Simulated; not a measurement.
A set of 12 reactions (bond dissociation), with CCSD(T)/CBS values in kJ/mol:

```
                                                reaction     ΔE
       `[CH3][SbH][CH2]S` → `[CH2][SbH][CH3]`• + `[SH]`•  331.3
                    `[Cl][GeH2][I]` → `[Cl][GeH2]`• + I•  325.7
            `O=C(O)C[SiH3]` → `O=[C]O`• + `[CH2][SiH3]`•  408.6
            `[Cl][Al]([Cl])[Br]` → `[Cl][Al][Br]`• + Cl•  493.0
               `C[SiH2]C(F)Br` → `F[CH]Br`• + `C[SiH2]`•  371.5
                               `COBCl` → `CO[B]Cl`• + H•  466.0
`[OH][Al]([F])[O][SiH3]` → `[F][Al][O][SiH3]`• + `[OH]`•  556.1
          `[NH2][Al]([OH])[Br]` → `[NH2][Al][OH]`• + Br•  462.4
                                 `CBr` → `[CH2]Br`• + H•  455.3
                                     `OI` → I• + `[OH]`•  242.9
                        `COB(O)OC` → `CO[B]O`• + `C[O]`•  596.0
                        `N[SiH](O)Br` → Br• + `N[SiH]O`•  452.9
```

Isolated molecules relaxed with PBE0-D4/def2-TZVP; ΔE leaves out vibrations. CBS: MP2 limit from def2 TZ/QZ plus the TZ coupled-cluster correction, frozen cores. This one scheme is used for every species, atoms too. Functionals use def2-TZVPP. No spin–orbit coupling; open shells (•) take unrestricted orbitals. Spin–orbit coupling would lower the free atoms: a little for Cl; clearly for Br; strongly for I. def2 core potentials past Kr. For Br, Ge, I, Sb outer-core shells are correlated without core-valence functions, so the limit isn't a true one: a few kJ/mol of doubt a bond, and 10 to 20 or more in all where bonds break to atoms. Scalar relativity is left out up to krypton. One conformer a species, not always the lowest.

(1) Give the mean, mean absolute and largest difference (level minus CCSD(T)/CBS, kJ/mol) for: PBE0-D4, ωB97M-V, B2PLYP, PBE, r2SCAN, PBE0, HF/def2-TZVPP, SCS-MP2/def2-TZVPP, CCSD/def2-TZVPP, CCSD(T)/def2-TZVPP, HF/def2-QZVPP, MP2/def2-QZVPP, MP2/CBS(def2), CCSD/CBS(def2). (An estimate is asked.)

The largest T1 diagnostic in the set is 0.022, for `O=[C]O`• (customary mark 0.045).

CCSD(T)/CBS is a level of theory with its own doubt, and the functionals carry their triple-zeta basis error, so these figures describe this set and don't rank the functionals.

Results:

(1) The calculation gave: 
```json
{"level": "PBE0-D4", "mean": "-20.6", "mean absolute": "20.6", "largest": "-34.3"}
{"level": "ωB97M-V", "mean": "-6.1", "mean absolute": "7.0", "largest": "-27.5"}
{"level": "B2PLYP", "mean": "-21.5", "mean absolute": "21.5", "largest": "-28.2"}
{"level": "PBE", "mean": "-24.7", "mean absolute": "26.8", "largest": "-49.6"}
{"level": "r2SCAN", "mean": "-28.0", "mean absolute": "28.0", "largest": "-48.1"}
{"level": "PBE0", "mean": "-25.7", "mean absolute": "25.7", "largest": "-41.4"}
{"level": "HF/def2-TZVPP", "mean": "-129.1", "mean absolute": "129.1", "largest": "-203.3"}
{"level": "SCS-MP2/def2-TZVPP", "mean": "-3.9", "mean absolute": "6.8", "largest": "-13.8"}
{"level": "CCSD/def2-TZVPP", "mean": "-23.9", "mean absolute": "23.9", "largest": "-45.9"}
{"level": "CCSD(T)/def2-TZVPP", "mean": "-15.1", "mean absolute": "15.1", "largest": "-26.4"}
{"level": "HF/def2-QZVPP", "mean": "-129.3", "mean absolute": "129.3", "largest": "-199.0"}
{"level": "MP2/def2-QZVPP", "mean": "11.4", "mean absolute": "13.9", "largest": "27.6"}
{"level": "MP2/CBS(def2)", "mean": "17.9", "mean absolute": "19.5", "largest": "32.7"}
{"level": "CCSD/CBS(def2)", "mean": "-8.7", "mean absolute": "8.7", "largest": "-19.5"}
```

Wall times of runs on species here (2 to 13 atoms): PBE0-D4/def2-TZVPP single point (28 runs), 0.41 to 10 s each on 2 to 4 threads; B97M-V/def2-TZVPP single point (24 runs), 0.96 to 15 s each on 2 to 4 threads; CCSD(T)/def2-QZVPP single point (8 runs), 2.7 to 49 s each on 2 to 4 threads, plus one NVIDIA H100 GPU for 4 of the runs; MP2/def2-QZVPP single point (20 runs), 4.1 to 22 s each on 2 to 4 threads, plus one NVIDIA H100 GPU for one of the runs; CCSD(T)/def2-TZVPP single point (28 runs), 1.1 s to 4.9 min each on 2 to 4 threads, plus one NVIDIA H100 GPU for 4 of the runs; PBE0-D4/def2-TZVP vibrational analysis (24 runs), 2.7 s to 2.6 min each on 2 to 4 threads. They ran on various AMD EPYC, Arm Neoverse and Intel Xeon processors (where recorded). Some hosts and some GPUs were shared, and the program was a development build.
